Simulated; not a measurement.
Input:

Input:
```yaml
crystal:
  periodic: [false, false, false]
  atoms:
    - {symbol: Cr, position_ang: [-0.84727500, -0.91984177, -0.89849985]}
    - {symbol: O, position_ang: [0.97398059, 0.34861101, 0.68625995]}
    - {symbol: C, position_ang: [-0.11179708, 0.54636016, 0.18014204]}
basis:
  gaussian:
    orbitals: def2-TZVP
hamiltonian:
  xc: b3lyp
  dispersion: d3bj
magnetization: {spin_polarized: true, initial_magnetization: 6}
relax: {f_tol: 0.002, max_steps: 150}
```

Question: Predict the final energy.

Answer: -1157.82516 Eh (B3LYP-D3(BJ)/def2-TZVP). The basis has 107 functions.

The spin state was set by rule; other spins were not relaxed.
